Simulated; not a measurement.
Reaction (substitution at a C–S bond): `S/C=[CH]\[InH2]` + NH₃ → `N/C=[CH]\[InH2]` + H₂S

Computed with an electronic-structure code on PBE0-D4/def2-TZVP structures; ΔE is electronic, products minus reactants. CBS: MP2 limit from def2 TZ/QZ plus the TZ coupled-cluster correction, frozen cores. This one scheme is used for every species. Double bonds are as drawn, so ΔE can hold a change between cis and trans. Functionals use def2-TZVPP. B3LYP here is the variant with VWN-RPA as its local correlation; programs differ in this. Elements past krypton have def2 core potentials. For In outer-core shells are correlated without core-valence functions, which leaves a few kJ/mol of doubt a bond. One conformer a species, not always the lowest.

`S/C=[CH]\[InH2]`:

Z-matrix (Å, degrees):
```
C
C 1 1.338
S 1 1.743 2 130.4
H 1 1.090 2 120.6 3 -180.0
In 2 2.126 1 128.0 3 -0.0
H 2 1.088 1 114.6 3 180.0
H 3 1.346 1 97.6 2 0.0
H 5 1.721 2 119.1 1 179.8
H 5 1.730 2 119.9 1 -0.2
```

NH₃:

```xyz
4

N    -0.266    0.090    0.028
H    -0.021   -0.587    0.740
H    -0.111   -0.354   -0.869
H     0.398    0.851    0.101
```

`N/C=[CH]\[InH2]`:

Cartesian coordinates in Å:
```
N 1.156 -0.408 1.131
C 0.575 -1.049 0.073
C -0.425 -0.599 -0.710
In -1.294 1.313 -0.594
H 2.066 -0.709 1.426
H 0.963 0.573 1.256
H 0.981 -2.050 -0.078
H -0.782 -1.303 -1.455
H -2.616 1.784 -1.591
H -0.624 2.447 0.542
```

H₂S:

Z-matrix (Å, degrees):
```
S
H 1 1.341
H 1 1.341 2 92.3
```

Problem. Is it downhill or uphill in electronic energy at CCSD(T)/CBS, and by how much? (Best estimate.)

Solution. The program gave: Nearly level: ΔE = -0.6 kJ/mol.

Problem. What do these levels give: PBE-D4, B97M-V, B3LYP-D4, revPBE, BLYP, r2SCAN? (Estimate.)

Solution. The program gave: PBE-D4 -7.1, B97M-V -7.2, B3LYP-D4 -8.7, revPBE -6.9, BLYP -10.4, r2SCAN -9.3 kJ/mol.

Largest T1 diagnostic among the species: 0.014.

In def2-TZVPP, CCSD(T) changes the Hartree–Fock value by +14.2 kJ/mol (the triples alone add +2.7 kJ/mol) and MP2 changes it by +16.8 kJ/mol. From BLYP to BHLYP (50 % exact exchange), in def2-TZVPP and without D4, ΔE moves by −4.3 kJ/mol. At CCSD(T), def2-SVP lies −18.9 kJ/mol from the extrapolated value and def2-TZVPP −2.9 kJ/mol.

Wall times of runs on species here (3 to 10 atoms): PBE0-D4/def2-TZVPP single point (4 runs), 0.25 to 2.6 s each; PBE-D4/def2-TZVPP single point (4 runs), 0.2 to 2.4 s each; B3LYP-D4/def2-TZVPP single point (4 runs), 0.25 to 4.1 s each; B97M-V/def2-TZVPP single point (4 runs), 0.55 to 9.5 s each; CCSD(T)/def2-TZVPP single point (4 runs), 0.3 s to 2.1 min each; PBE0-D4/def2-TZVP vibrational analysis (4 runs), 2.9 s to 2.1 min each. They ran on 2 to 4 threads of various AMD EPYC, Arm Neoverse and Intel Xeon processors (where recorded). Some hosts were shared with other jobs. The program was a development build.
